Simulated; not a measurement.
The numbers below are computed, except where a source is named.
Problem. All-electron atom: the americium ion Am3+ in [Rn] 5f6. Code: a radial shooting solver on a logarithmic mesh with Libxc functionals. Model: scalar-relativistic Kohn-Sham, LDA (Slater exchange, Perdew-Wang correlation), spin-polarised, spherical densities, finite nucleus; open shells are filled with parallel spins first (spin-orbit coupling, left out, can overturn this in heavy ions); Fermi nuclear charge, rms radius 5.9048 fm. Some entries of the table are withheld. Estimate them.

orbital  occ.  eigenvalue (eV)  r(max) (bohr)
1s down     1        -125336.3       0.007670
1s up       1        -125336.3       0.007670
2s up       1        -23752.34        0.04599
2s down     1        -23752.30        0.04599
2p up       3        -19533.28        0.03963
2p down     3        -19533.25        0.03963
3s up       1        -6079.794         0.1304
3s down     1        -6079.135         0.1304
3p up       3        -4917.171         0.1339
3p down     3        -4916.489         0.1339
3d up       5        -3952.742         0.1096
3d down     5        -3952.190         0.1096
4s up       1        -1597.327         0.2898
4s down     1        -1596.837         0.2898
4p up       3        -1217.735         0.3112
4p down     3        -1217.281         0.3112
4d up       5        -851.6030         0.3139
4d down     5        -851.1042         0.3139
4f up       7        -469.6538         0.2705
4f down     7        -468.9552         0.2706
5s up       1        -381.7420         0.5967
5s down     1        -379.5358         0.5959
5p up       3        -262.1574         0.6647
5p down     3        -259.3859         0.6634
5d up       5        -140.6762         0.7474
5d down     5        -137.3998         0.7452
6s up       1              (1)          1.256
6s down     1              (2)          1.260
6p up       3         -49.9242            (3)
6p down     3         -47.5639            (4)
5f up       6         -31.0630         0.9488
5f down     0         -27.8275         0.9480

Solution. 
(1) 6s up eigenvalue (eV): -79.1601
(2) 6s down eigenvalue (eV): -76.0408
(3) 6p up r(max) (bohr): 1.501
(4) 6p down r(max) (bohr): 1.515

The calculation behind this took 0.31 s of wall time on one thread (processor not recorded).
